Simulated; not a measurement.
The numbers below are computed, except where a source is named.
Ionisation ladder of strontium, from Sr13+ to Sr18+. Each ion is in the ground configuration listed by NIST, and IE = E(next ion) - E(this ion). Code: a radial shooting solver on a logarithmic mesh with Libxc functionals. Model: scalar-relativistic Kohn-Sham, SCAN, spin-polarised, spherical densities, finite nucleus; open shells are filled with parallel spins first (spin-orbit coupling, left out, can overturn this in heavy ions); meta-GGA in the generalised Kohn-Sham scheme; Fermi nuclear charge, rms radius 4.224 fm.

species  configuration  E (hartree)  IE, Delta-SCF (eV)  <r> HOMO (bohr)  IE, NIST (eV)    kind  error (eV)
Sr13+         [Ar] 3d7  -3108.92616              454.05            0.453            454  theory        +0.1
Sr14+         [Ar] 3d6  -3092.24010              499.35            0.444            499  theory        +0.3
Sr15+         [Ar] 3d5  -3073.88945              565.40            0.429            562  theory        +3.4
Sr16+         [Ar] 3d4  -3053.11134              615.61            0.421            612  theory        +3.6
Sr17+         [Ar] 3d3  -3030.48793              667.15            0.413            665  theory        +2.2
Sr18+         [Ar] 3d2  -3005.97057              719.68            0.406            722  theory        -2.3

Reference values: NIST Atomic Spectra Database (exp. = measured, semi-emp. = semi-empirical, theory = theoretical value adopted there). The ionisation energy per charge of the ion left behind rises most, in proportion, at Sr15+ ([Ar] 3d5), from 33.290 to 35.338 eV. Open shells are spherical and high-spin; term and fine-structure splittings are not resolved.

Time and hardware: 7 timed runs behind this took 0.17 to 4.8 s of wall time each (median 0.18 s), on one thread (processor not recorded).
